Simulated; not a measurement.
Cost and result up the ladder for BeMe(C6F5) (C7H3BeF5) (16 atoms). Charge 0, multiplicity 1. Geometry: r2SCAN-D4/def2-SVP.

| atom | x (Å) | y (Å) | z (Å) |
| --- | --- | --- | --- |
| Be1 | 0.2483 | 1.7366 | -0.5109 |
| C2 | 0.4748 | 3.3108 | -1.0047 |
| H3 | 1.4164 | 3.7424 | -0.6180 |
| H4 | -0.3358 | 3.9819 | -0.6660 |
| H5 | 0.5183 | 3.4075 | -2.1051 |
| C6 | 0.0189 | 0.1313 | -0.0244 |
| C7 | 1.0885 | -0.6992 | 0.3180 |
| F8 | 2.3400 | -0.2190 | 0.2733 |
| C9 | 0.9261 | -2.0286 | 0.7100 |
| F10 | 1.9672 | -2.7910 | 1.0277 |
| C11 | -0.3672 | -2.5586 | 0.7647 |
| F12 | -0.5479 | -3.8182 | 1.1331 |
| C13 | -1.4710 | -1.7660 | 0.4329 |
| F14 | -2.6950 | -2.2803 | 0.4888 |
| C15 | -1.2525 | -0.4428 | 0.0474 |
| F16 | -2.3291 | 0.2930 | -0.2667 |

The program on 6 threads of AMD EPYC on a shared host. Times are rough, and most runs start from the orbitals of an earlier one. PBE0-D4/def2-TZVP serves as the yardstick here, not as an exact answer. Differences are given only for rows in sets of like size (and for xTB, whose basis is part of the method), since another set adds its own error. Binding counts from free atoms at the same level (Be singlet, C triplet, H doublet, F doublet; other spins of the atoms weren't run), without zero-point energy or a counterpoise term.

B3LYP takes the VWN-RPA correlation. Correlated methods freeze 12 core orbitals. The rows differ in basis, and correlated rows in double-zeta sets carry the largest basis error.

Run but left out: HF/STO-3G, HF/6-31G (restricted singlet, unstable in another Hartree–Fock run and untested here).

Correlated methods converge slowly with the basis, most of all in double-zeta sets.

```json
{"level": "PBE-D4/def2-SVP", "functions": "192", "wall time": "5.5 s"}
{"level": "B3LYP-D4/6-31G", "functions": "123", "wall time": "6 s"}
{"level": "LDA (SPW92)/def2-TZVP", "functions": "409", "wall time": "8 s"}
{"level": "PBE0-D4/def2-SVP", "functions": "192", "wall time": "10 s"}
{"level": "MP2/def2-SVP", "functions": "192", "wall time": "11 s"}
{"level": "PBE-D4/def2-TZVP", "functions": "409", "wall time": "14 s"}
{"level": "revPBE-D4/def2-TZVP", "functions": "409", "wall time": "14 s"}
{"level": "r2SCAN-D4/def2-TZVP", "functions": "409", "wall time": "21 s"}
{"level": "PBE0-D4/def2-TZVP (with forces)", "functions": "409", "wall time": "39 s"}
```

Estimate what each level gives for the binding energy per atom (eV).


| level | binding energy per atom (eV) | difference from PBE0-D4/def2-TZVP (eV) | remarks |
| --- | --- | --- | --- |
| PBE-D4/def2-SVP | 5.13 | – | – |
| B3LYP-D4/6-31G | 4.55 | – | – |
| LDA (SPW92)/def2-TZVP | 5.71 | 0.87 | – |
| PBE0-D4/def2-SVP | 4.94 | – | – |
| MP2/def2-SVP | 4.71 | – | restricted SCF unstable |
| PBE-D4/def2-TZVP | 5.02 | 0.17 | – |
| revPBE-D4/def2-TZVP | 4.84 | 0.00 | – |
| r2SCAN-D4/def2-TZVP | 4.82 | -0.02 | – |
| PBE0-D4/def2-TZVP (with forces) | 4.84 | 0.00 | – |
